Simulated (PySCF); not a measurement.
**Identify the compound**

An unknown has the formula C3H5F4NSi. Its calculated NMR data are:

¹H NMR (400 MHz, computed): δ 6.91 (m, 1H), 6.44 (m, 1H), 5.57 (m, 1H), 1.20 (br s, 2H).

¹³C{¹H} NMR (computed): δ 144.0 (C), 140.5 (CH2), 134.2 (C).

Method: GFN2-xTB structure, PBE0/pcSseg-1 with gauge-including orbitals, in PySCF 2.14 (one averaged value for each set of equivalent atoms, relativity neglected, single conformer, gas phase).

Scale: TMS for ¹H (31.72 ppm) and ¹³C (186.93 ppm) (reference shieldings calculated alike).

Q: Propose a structure and justify it.

A: 
1. The formula gives 1 degree of unsaturation (no ring in the answer).
2. 3 carbon signals for 3 carbons: no two carbons are equivalent.
3. Carbon types of the structure: 2 × C, 1 × CH2, leaving 3 H on heteroatoms.
4. δC 144.0: fully substituted alkene carbon; as expected for a trigonal carbon in a double bond.
5. δC 140.5: terminal =CH2 carbon; as expected for a trigonal carbon in a double bond.
6. δC 134.2: CF3 carbon; 3 electronegative neighbours deshield it.
7. δH 6.91, 6.44: hydrogen on a terminal =CH2 carbon; attached to an sp2 carbon and in the plane of the double bond.
8. δH 5.57: hydrogen on a silicon bonded to C, F, N.
9. δH 1.20: hydrogen on a nitrogen bonded to Si; exchangeable; this is the value without hydrogen bonding to other molecules.

Structure: SMILES C=C([Si@@H](N)F)C(F)(F)F.

The data come from this structure; uniqueness wasn't tested.

The OH or NH signal is concentration- and solvent-dependent in practice; the value given is the gas-phase one. Splittings by ¹⁹F in the carbon and heteronuclear signals aren't shown, as no couplings were computed. Shifts are as computed. Against solution values, carbons near 30 ppm lie about +3 ppm off and those near 130 ppm about +5 ppm. Of 1309 compounds with measured shifts, 239 miss one by over three times the rms of a fit or turn the order of signals round; such compounds aren't used in these exercises. No couplings were computed; multiplicities are counted from neighbouring protons, with m where these are inequivalent, close in shift, in a saturated or five-membered ring or joined by F or P, and br s for small geminal =CH2 splittings.

Time and hardware: the PBE0/pcSseg-1 NMR shielding run behind this (14 atoms in its input) took 66 s of wall time on one thread of Arm Neoverse N1, with a peak memory of 0.83 GiB. The host was shared, so the time is rough.
